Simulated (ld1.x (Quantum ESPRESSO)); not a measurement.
Tm (Z = 69): RRKJ pseudisation with BLYP, scalar-relativistic reference atom.

- Element: Tm
- Generator: ld1.x (Quantum ESPRESSO) 7.5
- Type: norm-conserving RRKJ (Kleinman–Bylander form)
- Functional: BLYP
- Relativity: scalar-relativistic
- Frozen core: [Xe] 4f12
- Valence charge: 3
- Reference configuration: 5d1 6s2 6p0
- Partial waves: 6s (bound): rc 2.70 bohr; 5d (bound): rc 2.25 bohr; 6p (bound, empty): rc 3.40 bohr
- Local potential: the p channel
- Core correction: none

All-electron outer shells of the reference configuration (BLYP, scalar-relativistic, ld1.x):

```tsv
shell	level (eV)	outermost node (bohr)	outermost maximum (bohr)
5p	-30.16	0.63	1.24
4f	-9.31	–	0.49
6s	-4.36	1.46	3.13
5d	-1.84	0.71	1.87
6p	-1.21	1.78	4.44
```

Q: Does this generation succeed?

A: No. ld1.x (Quantum ESPRESSO) 7.5 stopped with "compute_chi: n is too large": the Bessel-function wave could not be built (negative determinant in compute_phi), and the routine for χ then failed on it.

Timing: the run behind this lasted 0.14 s of wall time on one thread (processor not recorded).
